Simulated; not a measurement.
Ionisation ladder of iodine, from I22+ to I43+. Each ion is in the ground configuration listed by NIST, and IE = E(next ion) - E(this ion). All-electron calculation, Dirac Kohn-Sham, BLYP, spin-unpolarised, spherical densities, finite nucleus; open shells fill j = l - 1/2 first; Fermi nuclear charge, rms radius 4.75 fm. Program: a radial shooting solver on a logarithmic mesh with Libxc functionals.

| species | configuration | E (hartree) | IE, Delta-SCF (eV) | <r> HOMO (bohr) | IE, NIST (eV) | kind | error (eV) |
|---|---|---|---|---|---|---|---|
| I22+ | [Ar] 3d10 4s2 4p1 | -6904.17210 | 685.61 | 0.663 | 683 | theory | +2.6 |
| I23+ | [Ar] 3d10 4s2 | -6878.97631 | 769.62 | 0.649 | 762 | theory | +7.6 |
| I24+ | [Ar] 3d10 4s1 | -6850.69326 | 804.42 | 0.644 | 800.8 | semi-emp. | +3.6 |
| I25+ | [Ar] 3d10 | -6821.13145 | 1397.6 | 0.281 | 1397 | theory | +0.6 |
| I26+ | [Ar] 3d9 | -6769.76965 | 1476.8 | 0.277 | 1472 | theory | +4.8 |
| I27+ | [Ar] 3d8 | -6715.49712 | 1557.6 | 0.274 | 1553 | theory | +4.6 |
| I28+ | [Ar] 3d7 | -6658.25698 | 1639.9 | 0.270 | 1639 | theory | +0.9 |
| I29+ | [Ar] 3d6 | -6597.99309 | 1723.7 | 0.267 | 1720 | theory | +3.7 |
| I30+ | [Ar] 3d5 | -6534.65009 | 1808.9 | 0.264 | 1812 | theory | -3.1 |
| I31+ | [Ar] 3d4 | -6468.17344 | 1911.2 | 0.258 | 1911 | theory | +0.2 |
| I32+ | [Ar] 3d3 | -6397.93996 | 2000.2 | 0.255 | 1999 | theory | +1.2 |
| I33+ | [Ar] 3d2 | -6324.43388 | 2090.7 | 0.252 | 2093 | theory | -2.3 |
| I34+ | [Ar] 3d1 | -6247.60276 | 2182.5 | 0.249 | 2181 | theory | +1.5 |
| I35+ | [Ar] | -6167.39565 | 2435.4 | 0.282 | 2431 | theory | +4.4 |
| I36+ | [Ne] 3s2 3p5 | -6077.89793 | 2517.3 | 0.280 | 2510 | theory | +7.3 |
| I37+ | [Ne] 3s2 3p4 | -5985.39043 | 2599.7 | 0.278 | 2598 | theory | +1.7 |
| I38+ | [Ne] 3s2 3p3 | -5889.85145 | 2682.7 | 0.276 | 2680 | theory | +2.7 |
| I39+ | [Ne] 3s2 3p2 | -5791.26275 | 2844.7 | 0.266 | 2836 | theory | +8.7 |
| I40+ | [Ne] 3s2 3p1 | -5686.72184 | 2930.9 | 0.264 | 2926 | theory | +4.9 |
| I41+ | [Ne] 3s2 | -5579.01440 | 3110.4 | 0.277 | 3096 | theory | +14.4 |
| I42+ | [Ne] 3s1 | -5464.70995 | 3189.5 | 0.275 | 3185.5 | semi-emp. | +4.0 |
| I43+ | [Ne] | -5347.49896 | 7351.4 | 0.102 | 7337 | theory | +14.4 |

Reference values: NIST Atomic Spectra Database (exp. = measured, semi-emp. = semi-empirical, theory = theoretical value adopted there). The ionisation energy per charge of the ion left behind rises most, in proportion, at I43+ ([Ne]), from 74.174 to 167.08 eV. Spin polarisation and multiplet splitting are left out, so open shells lie too high by an amount that depends on their filling.

Beside tabulated values, note that spin-unpolarised runs miss the spin-polarisation part of the exchange energy of open shells.

Cost: 23 timed runs behind this needed 0.03 to 0.08 s of wall time each (median 0.06 s), on one thread (processor not recorded).
